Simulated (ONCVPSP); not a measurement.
**LDA (Perdew-Zunger) ONCV dataset for uranium, scalar-relativistic all-electron reference.**

```
Element                 : U (Z = 92)
Generator               : ONCVPSP 4.0.1
Type                    : optimised norm-conserving Vanderbilt (ONCV)
Functional              : LDA (Perdew-Zunger)
Relativity              : scalar-relativistic
Frozen core             : [Xe] 4f14 5d10
Valence charge          : 14
Reference configuration : 5f3 6s2 6p6 6d1 7s0.5 (charge +1.5)
Partial waves           : 6s+7s: rc 2.40 bohr, ncon 4, nbas 7, qcut 6.6 1/bohr, 2 projectors; 6p: rc 2.20 bohr, ncon 4, nbas 8, qcut 5.7 1/bohr, 2 projectors, debl 1.8 Ha; 6d: rc 4.00 bohr, ncon 3, nbas 8, qcut 3.5 1/bohr, 1 projector; 5f: rc 1.25 bohr, ncon 4, nbas 7, qcut 8.7 1/bohr, 2 projectors, debl 1.7 Ha
Local potential         : polynomial inside 1.10 bohr (lpopt 4, dvloc0 2 Ha)
Core correction         : none
```

* Cutoffs needed: 111 Ha and 132 Ha (the cutoffs (Ha) at which the residual kinetic energy of the hardest occupied pseudo-wave falls to 1 and 0.1 mHa per electron)
* Ghost test: ghosts flagged at negative energy: s at -112.9 eV; GHOST(+) flagged for d at 13.7 eV, p at 49.4 eV; a true bound ghost makes a file unfit for plane-wave use
* Largest excitation error: +7.1 meV (all-electron minus pseudo) for 5f3 6s2 6p6 6d2 7s0, out of 4 test configurations

Cost: the ONCVPSP run behind this took 4 s of wall time on one thread (processor not recorded).
